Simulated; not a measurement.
`C[SiH2]BBr` + `[SiH3]S` → `C[SiH2]S[SiH3]` + `BBr`  (cleavage of the Si–B bond)

Program: an electronic-structure code. Geometries: PBE0-D4/def2-TZVP. ΔE: electronic, gas phase. CCSD(T)/CBS adds triple-zeta CCSD(T) − MP2 to the extrapolated MP2 energy (def2 sets, frozen cores). DFT in def2-TZVPP. B3LYP here is the variant with VWN-RPA as its local correlation; programs differ in this. For Br outer-core shells are correlated without core-valence functions, which leaves a few kJ/mol of doubt a bond. Scalar relativity is left out up to krypton. One conformer a species, not always the lowest.

(1) Is it downhill or uphill in electronic energy at CCSD(T)/CBS, and by how much? (Estimate.)

(2) What do these levels give: r2SCAN-D4, B3LYP-D4, ωB97X-V, PBE, r2SCAN, SCS-MP2/def2-TZVPP? (An estimate is asked.)

Largest T1 diagnostic among the species: 0.011.

Answers

(1) The program gave: Downhill: ΔE = -83.4 kJ/mol.

(2) Computed: r2SCAN-D4 -82.0, B3LYP-D4 -81.9, ωB97X-V -81.3, PBE -72.2, r2SCAN -81.3, SCS-MP2/def2-TZVPP -88.8 kJ/mol.

The D4 term adds −4.3 kJ/mol with B3LYP and −2.3 kJ/mol with PBE0; it sums over pairs of atoms, weighted by their polarisabilities, and B3LYP, whose exchange is more repulsive, gets the larger term. From PBE to PBE0 (25 % exact exchange), in def2-TZVPP and without D4, ΔE moves by −5.3 kJ/mol.

Wall times of runs on species here (4 to 12 atoms): PBE0-D4/def2-TZVPP single point (4 runs), 1.2 to 2.5 s each; PBE0-D4/def2-TZVP vibrational analysis (3 runs), 18 to 55 s each. They ran on 2 to 4 threads of AMD EPYC 9R45 or Intel Xeon at 2.6 GHz (where recorded). Some hosts were shared, so the times are rough. The program was a development build.
